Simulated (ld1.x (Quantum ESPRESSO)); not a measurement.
**Logarithmic derivatives: Fe (Z = 26), PAW**

* Element: Fe (Z = 26)
* Generator: ld1.x (Quantum ESPRESSO) 7.5
* Type: PAW
* Functional: LDA (PZ)
* Relativity: scalar-relativistic
* Frozen core: [Ar]
* Valence charge: 8
* Reference configuration: 3d6 4s2 4p0
* Partial waves: 4s (bound): rcut 1.60, rcutus 2.05 bohr; 4s channel at 4.35 Ry: rcut 1.60, rcutus 2.05 bohr; 4p (bound, empty): rcut 2.85, rcutus 3.75 bohr; 4p channel at 0.3 Ry: rcut 2.85, rcutus 3.75 bohr; 3d (bound): rcut 1.15, rcutus 1.55 bohr; 3d channel at -0.15 Ry: rcut 1.15, rcutus 1.55 bohr
* Local potential: all-electron potential smoothed inside 1.55 bohr (lloc = -1)
* Core correction: a·sin(br)/r model core, default radius (core density twice the valence density)
* Augmentation charge: PSQ, inside the norm-conserving radii

The phase is arctan(r·u′/u) with u = r·R(r), unwrapped; energies in Ry, scanned from -3 to 5 Ry. A pole is an energy at which the radial function vanishes at the test radius. The pseudo phase is shifted by a multiple of π to meet the all-electron one at the reference energy, and phase errors are pseudo minus all-electron; the curves can meet again beyond the range given. Levels narrower than the energy grid can be missing from the lists of poles.

Task: For each channel, where are the poles, and over which energies does the pseudopotential scatter like the atom?

Result:

| channel | radius (bohr) | reference energy (Ry) | poles, all-electron | poles, pseudo | unbroken range about the reference energy with phases within 0.05 rad | phase error 1 Ry above the reference energy (rad) |
| --- | --- | --- | --- | --- | --- | --- |
| s | 4.05 | -0.40 | -0.13, 2.68 | -0.13, 2.66, 2.94 | below 2.9 | -0.001 |
| p | 4.05 | -0.11 | 0.42, 3.30 | 0.42, 2.71, 4.96 | below 1.4 | -0.002 |
| d | 4.05 | -0.57 | -0.56, 1.42, 4.43 | -0.56, 1.42, 4.43 | the whole range | -0.000 |

Phases in the d channel:

| E (Ry) | all-electron | pseudo |
| --- | --- | --- |
| -3.00 | 1.430 | 1.430 |
| -2.52 | 1.417 | 1.417 |
| -2.04 | 1.401 | 1.401 |
| -1.56 | 1.378 | 1.378 |
| -1.08 | 1.339 | 1.339 |
| -0.60 | 1.037 | 1.037 |
| -0.12 | -1.968 | -1.968 |
| 0.36 | -2.658 | -2.658 |
| 0.84 | -4.397 | -4.397 |
| 1.32 | -4.682 | -4.682 |
| 1.80 | -4.812 | -4.812 |
| 2.28 | -4.999 | -5.000 |
| 2.76 | -6.355 | -6.359 |
| 3.24 | -7.603 | -7.603 |
| 3.72 | -7.761 | -7.761 |
| 4.20 | -7.830 | -7.830 |
| 4.68 | -7.878 | -7.878 |

Run time: the run behind this took 2.2 s of wall time on one thread (processor not recorded).
